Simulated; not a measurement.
`[BH2][Zn][F]` + `CC[Se][SiH2]C` → `C[CH2][Zn][F]` + `B[Se][SiH2]C`  (redistribution)

Calculated with an electronic-structure code (gas phase, PBE0-D4/def2-TZVP geometries, no zero-point term in ΔE). CCSD(T)/CBS is the MP2 limit (def2-TZVPP, def2-QZVPP) plus CCSD(T) − MP2 in def2-TZVPP, frozen cores. Functionals use def2-TZVPP. B3LYP here is the variant with VWN-RPA as its local correlation; programs differ in this. For Se outer-core shells are correlated without core-valence functions, which leaves a few kJ/mol of doubt a bond. Scalar relativity is left out up to krypton. One conformer a species, not always the lowest.

(1) Is it downhill or uphill in electronic energy at CCSD(T)/CBS, and by how much? (Best estimate.)

(2) What do these levels give: B3LYP-D4, B2PLYP, PBE, B3LYP, MP2/def2-QZVPP, HF/CBS(def2)? (An estimate is asked.)

Largest T1 diagnostic among the species: 0.016.

Results:

(1) The calculation gave: Downhill: ΔE = -1.26 eV.

(2) Computed: B3LYP-D4 -1.20, B2PLYP -1.26, PBE -1.29, B3LYP -1.23, MP2/def2-QZVPP -1.32, HF/CBS(def2) -1.12 eV.

In def2-TZVPP, CCSD(T) changes the Hartree–Fock value by −0.13 eV (the triples alone add −0.03 eV) and MP2 by −0.20 eV. The D4 term adds +0.04 eV with B3LYP and +0.02 eV with PBE0; it sums over pairs of atoms, weighted by their polarisabilities, and B3LYP, whose exchange is more repulsive, gets the larger term.

Wall-clock times of runs on species here: CCSD(T)/def2-TZVPP single point (2 runs), 15 s to 2.8 min each. They ran on 2 to 4 threads of AMD EPYC 7R13 or Arm Neoverse V2, plus one NVIDIA H100 GPU for one of the runs. Shared hosts and GPUs; development build.
